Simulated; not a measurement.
Consider the substitution at a C–Si bond: `N#C[SiH](F)F` + `OC(F)[SiH3]` → `N#COC(F)[SiH3]` + `F[SiH2]F`.

Gas-phase electronic energies from the program, PBE0-D4/def2-TZVP geometries. CCSD(T)/CBS is the MP2 limit (def2-TZVPP, def2-QZVPP) plus CCSD(T) − MP2 in def2-TZVPP, frozen cores. This one scheme is used for every species. DFT in def2-TZVPP. B3LYP here is the variant with VWN-RPA as its local correlation; programs differ in this. One conformer a species, not always the lowest.

```csv
level,ΔE (kcal/mol),difference from CCSD(T)/CBS
PBE-D4,26.3,-4.8
r2SCAN-D4,27.8,-3.3
PBE0-D4,27.3,-3.8
B3LYP-D4,27.8,-3.3
ωB97X-V,28.0,-3.1
ωB97M-V,29.6,-1.5
B2PLYP,29.0,-2.1
PBE,26.3,-4.8
r2SCAN,27.8,-3.3
PBE0,27.3,-3.8
B3LYP,27.7,-3.4
HF/def2-TZVPP,28.6,-2.5
MP2/def2-TZVPP,30.9,-0.2
SCS-MP2/def2-TZVPP,30.4,-0.7
CCSD/def2-TZVPP,30.3,-0.8
CCSD(T)/def2-TZVPP,30.0,-1.1
HF/def2-QZVPP,28.7,-2.4
MP2/def2-QZVPP,31.6,0.5
SCS-MP2/def2-QZVPP,31.1,0.0
HF/CBS(def2),28.7,-2.4
MP2/CBS(def2),32.0,0.9
CCSD/CBS(def2),31.4,0.3
CCSD(T)/CBS,31.1,0
```

Largest T1 diagnostic among the species: 0.014.

From PBE to PBE0 (25 % exact exchange), in def2-TZVPP and without D4, ΔE moves by +1.0 kcal/mol. In def2-TZVPP, CCSD(T) changes the Hartree–Fock value by +1.4 kcal/mol (the triples alone add −0.3 kcal/mol) and MP2 changes it by +2.3 kcal/mol.

CCSD(T)/CBS has its own doubt, a few kJ/mol and more with outer-core shells, so smaller differences from it don't rank the levels.

Wall-clock times of runs on species here (5 to 10 atoms): PBE-D4/def2-TZVPP single point (4 runs), 0.55 to 3 s each; B97M-V/def2-TZVPP single point (3 runs), 1.9 to 11 s each; MP2/def2-QZVPP single point (2 runs), 22 to 34 s each; PBE0-D4/def2-TZVP vibrational analysis (3 runs), 4.1 s to 2.2 min each. They ran on 2 to 4 threads of Arm Neoverse V1 or Arm Neoverse V2 (where recorded). Some hosts were shared, so the times are rough. The program was a development build.
